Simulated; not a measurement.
# Nudged elastic band run: ClH₅OSn

The input (input.yaml):

```yaml
crystal:
  periodic: [false, false, false]
  atoms:
    - { symbol: Sn, position_ang: [-0.652216, 0.455291, -0.860907] }
    - { symbol: Cl, position_ang: [-0.359552, -1.905767, -0.627256] }
    - { symbol: H, position_ang: [-1.529811, 0.540035, -2.335583] }
    - { symbol: H, position_ang: [-1.595208, 1.006677, 0.441026] }
    - { symbol: H, position_ang: [0.886833, 1.158606, -1.065621] }
    - { symbol: H, position_ang: [0.619084, -1.043083, 1.383644] }
    - { symbol: O, position_ang: [0.841339, -0.129033, 1.615948] }
    - { symbol: H, position_ang: [1.789529, -0.082725, 1.448651] }
basis:
  gaussian: { orbitals: def2-SVP }
hamiltonian:
  xc: pbe0
  dispersion: d4
neb:
  order_check: false
  images: 7
  f_tol: 0.03
  max_iterations: 60
  final_atoms:
    - { symbol: Sn, position_ang: [-0.47278859, 0.88526718, -0.42774697] }
    - { symbol: Cl, position_ang: [0.87735073, -2.54617814, -0.53293747] }
    - { symbol: H, position_ang: [-1.74958119, -0.00307511, -1.10900699] }
    - { symbol: H, position_ang: [-0.98111953, 2.35405233, 0.29274296] }
    - { symbol: H, position_ang: [0.88035706, 1.11242395, -1.44326178] }
    - { symbol: H, position_ang: [0.57376696, -1.63057149, 0.3992654] }
    - { symbol: O, position_ang: [0.09764453, -0.28267793, 1.12823919] }
    - { symbol: H, position_ang: [0.77436803, 0.11076022, 1.69260766] }
  initial_path:
    images:
      - { positions_ang: [[-0.652216, 0.455291, -0.860907], [-0.359552, -1.905767, -0.627256], [-1.529811, 0.540035, -2.335583], [-1.595208, 1.006677, 0.441026], [0.886833, 1.158606, -1.065621], [0.619084, -1.043083, 1.383644], [0.841339, -0.129033, 1.615948], [1.789529, -0.082725, 1.448651]] }
      - { positions_ang: [[-0.61555762, 0.49387295, -0.80444481], [-0.26558871, -1.96844209, -0.61083364], [-1.53954433, 0.4579822, -2.23450033], [-1.54398244, 1.12697018, 0.45740939], [0.89737506, 1.19187468, -1.10588502], [0.58220387, -1.10638894, 1.2620347], [0.77049995, -0.12924458, 1.55795185], [1.71459223, -0.06662339, 1.47816986]] }
      - { positions_ang: [[-0.57889925, 0.5324549, -0.74798262], [-0.17162541, -2.03111717, -0.59441128], [-1.54927767, 0.37592939, -2.13341766], [-1.49275688, 1.24726335, 0.47379278], [0.90791711, 1.22514335, -1.14614903], [0.54532374, -1.16969487, 1.14042539], [0.69966089, -0.12945617, 1.49995571], [1.63965547, -0.05052179, 1.50768871]] }
      - { positions_ang: [[-0.54224087, 0.57103684, -0.69152042], [-0.07766212, -2.09379226, -0.57798892], [-1.559011, 0.29387659, -2.03233499], [-1.44153132, 1.36755653, 0.49017617], [0.91845917, 1.25841203, -1.18641305], [0.50844361, -1.23300081, 1.01881609], [0.62882184, -0.12966775, 1.44195956], [1.5647187, -0.03442018, 1.53720757]] }
      - { positions_ang: [[-0.50558249, 0.60961879, -0.63505823], [0.01630118, -2.15646734, -0.56156656], [-1.56874434, 0.21182378, -1.93125232], [-1.39030576, 1.4878497, 0.50655956], [0.92900123, 1.29168071, -1.22667707], [0.47156347, -1.29630674, 0.89720679], [0.55798278, -0.12987933, 1.38396341], [1.48978193, -0.01831857, 1.56672642]] }
      - { positions_ang: [[-0.49738402, 0.67853089, -0.58323042], [0.23156356, -2.25389504, -0.55440929], [-1.61395355, 0.15809906, -1.72569099], [-1.2880092, 1.70440036, 0.45310541], [0.91684018, 1.24686652, -1.28082325], [0.49711435, -1.37987293, 0.77272144], [0.44289822, -0.16807898, 1.32003236], [1.31092846, 0.01395113, 1.59819673]] }
      - { positions_ang: [[-0.48918554, 0.74744298, -0.5314026], [0.44682595, -2.35132274, -0.54725202], [-1.65916277, 0.10437434, -1.52012965], [-1.18571264, 1.92095102, 0.39965126], [0.90467914, 1.20205233, -1.33496942], [0.52266522, -1.46343911, 0.6482361], [0.32781365, -0.20627863, 1.2561013], [1.13207498, 0.04622082, 1.62966704]] }
      - { positions_ang: [[-0.48098706, 0.81635508, -0.47957479], [0.66208834, -2.44875044, -0.54009474], [-1.70437198, 0.05064961, -1.31456832], [-1.08341609, 2.13750168, 0.34619711], [0.8925181, 1.15723814, -1.3891156], [0.54821609, -1.5470053, 0.52375075], [0.21272909, -0.24447828, 1.19217025], [0.9532215, 0.07849052, 1.66113735]] }
      - { positions_ang: [[-0.47278859, 0.88526718, -0.42774697], [0.87735073, -2.54617814, -0.53293747], [-1.74958119, -0.00307511, -1.10900699], [-0.98111953, 2.35405233, 0.29274296], [0.88035706, 1.11242395, -1.44326178], [0.57376696, -1.63057149, 0.3992654], [0.09764453, -0.28267793, 1.12823919], [0.77436803, 0.11076022, 1.69260766]] }
```

Run as:

```bash
$ dft run input.yaml --threads 2 --pin off --max-ram 3072MiB --backend cpu --events-out ev --progress --plain --runs-dir out
```

Output, in part (warnings, iteration lines, the closing report on the highest movable image, with atoms numbered from 0):

```
NEB end point (image 0): max|allowed force component| = 1.759e-2 eV/Å (the criterion of neb.relax_end_points is 1.000e-2)
NEB end point (image 8): max|allowed force component| = 2.201e-2 eV/Å (the criterion of neb.relax_end_points is 1.000e-2)
NEB iter   1: max|band force component| = 3.858e0 eV/Å  barrier→ = 1.4611 eV  barrier← = 0.7179 eV  Δτ_max = 0.2000 Å  (215 SCF iters)
NEB iter   2: max|band force component| = 2.116e0 eV/Å  barrier→ = 1.0352 eV  barrier← = 0.2921 eV  Δτ_max = 0.1987 Å  (192 SCF iters)
NEB iter   3: max|band force component| = 1.026e0 eV/Å  barrier→ = 0.9608 eV  barrier← = 0.2177 eV  Δτ_max = 0.1864 Å  (179 SCF iters)
NEB iter   4: max|band force component| = 7.212e-1 eV/Å  barrier→ = 0.9145 eV  barrier← = 0.1714 eV  Δτ_max = 0.1996 Å  (177 SCF iters)
NEB iter   5: max|band force component| = 1.031e0 eV/Å  barrier→ = 0.9124 eV  barrier← = 0.1692 eV  Δτ_max = 0.1007 Å  (178 SCF iters)
NEB iter   6: max|band force component| = 6.023e-1 eV/Å  barrier→ = 0.9230 eV  barrier← = 0.1799 eV  Δτ_max = 0.1003 Å  (180 SCF iters)
NEB iter   7: max|band force component| = 7.058e-1 eV/Å  barrier→ = 0.9029 eV  barrier← = 0.1598 eV  Δτ_max = 0.0506 Å  (183 SCF iters)
NEB iter   8: max|band force component| = 7.974e-1 eV/Å  barrier→ = 0.8440 eV  barrier← = 0.1009 eV  Δτ_max = 0.0251 Å  (178 SCF iters)
NEB iter   9: max|band force component| = 6.357e-1 eV/Å  barrier→ = 0.8216 eV  barrier← = 0.0785 eV  Δτ_max = 0.0499 Å  (180 SCF iters)
NEB iter  10: max|band force component| = 3.050e-1 eV/Å  barrier→ = 0.7986 eV  barrier← = 0.0555 eV  CI = image 7  Δτ_max = 0.0995 Å  (180 SCF iters)
NEB iter  11: max|band force component| = 5.026e-1 eV/Å  barrier→ = 0.8472 eV  barrier← = 0.1041 eV  CI = image 7  Δτ_max = 0.0502 Å  (183 SCF iters)
NEB iter  12: max|band force component| = 4.043e-1 eV/Å  barrier→ = 0.8572 eV  barrier← = 0.1140 eV  CI = image 7  Δτ_max = 0.0501 Å  (179 SCF iters)
NEB iter  13: max|band force component| = 3.615e-1 eV/Å  barrier→ = 0.8482 eV  barrier← = 0.1051 eV  CI = image 7  Δτ_max = 0.0503 Å  (179 SCF iters)
NEB iter  14: max|band force component| = 2.486e-1 eV/Å  barrier→ = 0.8427 eV  barrier← = 0.0996 eV  CI = image 7  Δτ_max = 0.0497 Å  (180 SCF iters)
NEB iter  15: max|band force component| = 1.817e-1 eV/Å  barrier→ = 0.8409 eV  barrier← = 0.0978 eV  CI = image 7  Δτ_max = 0.0497 Å  (180 SCF iters)
NEB iter  16: max|band force component| = 1.847e-1 eV/Å  barrier→ = 0.8406 eV  barrier← = 0.0975 eV  CI = image 7  Δτ_max = 0.0495 Å  (176 SCF iters)
NEB iter  17: max|band force component| = 1.791e-1 eV/Å  barrier→ = 0.8401 eV  barrier← = 0.0970 eV  CI = image 7  Δτ_max = 0.0983 Å  (177 SCF iters)
NEB iter  18: max|band force component| = 1.957e-1 eV/Å  barrier→ = 0.8396 eV  barrier← = 0.0965 eV  CI = image 7  Δτ_max = 0.0987 Å  (175 SCF iters)
NEB iter  19: max|band force component| = 2.067e-1 eV/Å  barrier→ = 0.8393 eV  barrier← = 0.0962 eV  CI = image 7  Δτ_max = 0.0986 Å  (177 SCF iters)
NEB iter  20: max|band force component| = 1.659e-1 eV/Å  barrier→ = 0.8391 eV  barrier← = 0.0960 eV  CI = image 7  Δτ_max = 0.0990 Å  (176 SCF iters)
NEB iter  21: max|band force component| = 1.310e-1 eV/Å  barrier→ = 0.8391 eV  barrier← = 0.0960 eV  CI = image 7  Δτ_max = 0.0994 Å  (176 SCF iters)
NEB iter  22: max|band force component| = 1.460e-1 eV/Å  barrier→ = 0.8391 eV  barrier← = 0.0959 eV  CI = image 7  Δτ_max = 0.0498 Å  (176 SCF iters)
NEB iter  23: max|band force component| = 1.260e-1 eV/Å  barrier→ = 0.8390 eV  barrier← = 0.0959 eV  CI = image 7  Δτ_max = 0.0497 Å  (172 SCF iters)
NEB iter  24: max|band force component| = 1.052e-1 eV/Å  barrier→ = 0.8390 eV  barrier← = 0.0959 eV  CI = image 7  Δτ_max = 0.0497 Å  (173 SCF iters)
NEB iter  25: max|band force component| = 9.532e-2 eV/Å  barrier→ = 0.8390 eV  barrier← = 0.0959 eV  CI = image 7  Δτ_max = 0.0497 Å  (171 SCF iters)
NEB iter  26: max|band force component| = 1.028e-1 eV/Å  barrier→ = 0.8390 eV  barrier← = 0.0959 eV  CI = image 7  Δτ_max = 0.0250 Å  (172 SCF iters)
NEB iter  27: max|band force component| = 8.464e-2 eV/Å  barrier→ = 0.8390 eV  barrier← = 0.0959 eV  CI = image 7  Δτ_max = 0.0250 Å  (154 SCF iters)
NEB iter  28: max|band force component| = 5.994e-2 eV/Å  barrier→ = 0.8390 eV  barrier← = 0.0959 eV  CI = image 7  Δτ_max = 0.0250 Å  (154 SCF iters)
NEB iter  29: max|band force component| = 4.006e-2 eV/Å  barrier→ = 0.8390 eV  barrier← = 0.0959 eV  CI = image 7  Δτ_max = 0.0252 Å  (159 SCF iters)
NEB iter  30: max|band force component| = 5.733e-2 eV/Å  barrier→ = 0.8390 eV  barrier← = 0.0959 eV  CI = image 7  Δτ_max = 0.0125 Å  (159 SCF iters)
NEB iter  31: max|band force component| = 5.070e-2 eV/Å  barrier→ = 0.8390 eV  barrier← = 0.0959 eV  CI = image 7  Δτ_max = 0.0125 Å  (152 SCF iters)
NEB iter  32: max|band force component| = 3.708e-2 eV/Å  barrier→ = 0.8390 eV  barrier← = 0.0959 eV  CI = image 7  Δτ_max = 0.0125 Å  (149 SCF iters)
NEB iter  33: max|band force component| = 2.029e-2 eV/Å  barrier→ = 0.8390 eV  barrier← = 0.0959 eV  CI = image 7  Δτ_max = 0.0000 Å  (326 SCF iters)
Total energy: -20470.56631448 eV, -752.2794366088 hartree
Atom 0 at    -0.433157     0.705161    -0.518689 Å, force     0.000096     0.000102     0.000056 eV/Å
Atom 1 at     0.753216    -2.123461    -0.712426 Å, force     0.000303     0.000039     0.000101 eV/Å
Atom 2 at    -1.797053    -0.085210    -1.135313 Å, force    -0.000042     0.000015     0.000096 eV/Å
Atom 3 at    -0.872875     2.147459     0.315000 Å, force     0.000087     0.000003    -0.000005 eV/Å
Atom 4 at     0.919854     0.998529    -1.502283 Å, force    -0.000090    -0.000066    -0.000042 eV/Å
Atom 5 at     0.511000    -1.311823     0.577477 Å, force     0.000057     0.000027     0.000004 eV/Å
Atom 6 at     0.117826    -0.363321     1.209339 Å, force    -0.000761     0.000116     0.000015 eV/Å
Atom 7 at     0.801187     0.032667     1.766797 Å, force     0.000349    -0.000234    -0.000223 eV/Å
Dipole moment:    -0.083918     0.893801     0.287835 e Å
```

The forces met the threshold. The profile has 2 maxima (images 3, 7) with wells between them (image 4): this band takes more than one step, which may be the mechanism or a detour left from its start path. A vibrational analysis at the climbing image gives one clearly imaginary mode, 302i cm⁻¹: a first-order saddle point. The orbitals stay closed-shell, which can raise the energy where a bond breaks towards radicals; this wasn't checked here.

Final band (atoms are numbered from 1 in the order of the input):

```csv
image,path coordinate (Å),energy (kcal/mol),Sn1–Cl2 (Å),H6–O7 (Å),Sn1–O7 (Å)
0,0.00,0.0,2.39,0.97,2.95
1,0.96,1.4,2.39,0.97,3.26
2,1.92,3.2,2.38,0.97,3.56
3,2.88,3.5,2.38,0.97,3.67
4,3.84,2.6,2.38,0.97,3.65
5,4.80,4.2,2.41,0.97,2.90
6,5.76,11.2,2.53,0.99,2.42
7,6.72,19.3,3.07,1.21,2.11
8,7.44,17.1,3.69,1.60,2.03
```

Time of the run: 7.1 min on 2 threads of Arm Neoverse V1 (shared host), peak memory 0.18 GiB.
